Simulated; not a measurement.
Species: the radon ion Rn2+. Configuration: [Hg] 6p4 (the NIST ground configuration). Calculated with a radial shooting solver on a logarithmic mesh with Libxc functionals: scalar-relativistic Kohn-Sham, LB94 model potential, spin-polarised, spherical densities, finite nucleus; open shells are filled with parallel spins first (spin-orbit coupling, left out, can overturn this in heavy ions); Fermi nuclear charge, rms radius 5.6915 fm.

Unscreened Slater integrals over Kohn-Sham orbitals (eV). They are taken over the spin-up orbitals.

F0(6p,6p): 10.991
F2(6p,6p): 5.9999
F0(6p,6s): 12.069
G1(6p,6s): 7.4691
F0(6p,5d): 13.460
F2(6p,5d): 4.3840
G1(6p,5d): 1.4651
G3(6p,5d): 1.3278
F0(6s,6s): 13.720
F0(6s,5d): 16.187
G2(6s,5d): 3.0943
F0(5d,5d): 22.994
F2(5d,5d): 12.158
F4(5d,5d): 8.2135

Derived for the open shells (J is the average intra-shell exchange parameter used in DFT+U). 6p: J = F2/5 = 1.200 eV.

Timing: the calculation behind this took 1.9 s of wall time on one thread (processor not recorded).
